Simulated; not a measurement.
The numbers below are computed, except where a source is named.
Q: The table gives one normalised radial function P(r) = r R(r) of Cm2+ in [Hg] 5f8 6p5.5 7p0.5 (r in bohr). Code: a radial shooting solver on a logarithmic mesh with Libxc functionals. Model: scalar-relativistic Kohn-Sham, AM05, spin-unpolarised, spherical densities, finite nucleus; Fermi nuclear charge, rms radius 5.8153 fm.

r	P
0.0008504	0.0265
0.001171	0.0321
0.001613	0.0382
0.002239	0.0444
0.003083	0.0498
0.004246	0.0528
0.005894	0.0511
0.008117	0.0419
0.01127	0.0217
0.01552	-0.0094
0.02137	-0.0466
0.02967	-0.0753
0.04085	-0.0696
0.05671	-0.0106
0.0781	0.0754
0.1076	0.1072
0.1493	0.0081
0.2056	-0.1338
0.2831	-0.1015
0.3931	0.1282
0.5413	0.1987
0.7514	-0.0834
1.035	-0.3316
1.425	-0.1569
1.978	0.3216
2.724	0.6315
3.752	0.5630
5.208	0.2768
7.172	0.0697
9.956	0.0068
13.71	0.0002

Which n and l does it have? It may be an empty orbital.

A: n = 7, l = 0: the number of nodes gives n - l - 1 = 6, the rise at small r (about r^(l+1), flatter next to the nucleus through relativity) gives l, and the extent must fit the shell. The curve is that of 7s. 7s (empty): eigenvalue -16.163 eV, 6 radial nodes at r = 0.0142, 0.0591, 0.152, 0.331, 0.697, 1.60 bohr, <r> = 3.34 bohr, 90 % of the charge inside 4.77 bohr.

The calculation behind this needed 0.27 s on one thread (processor not recorded).
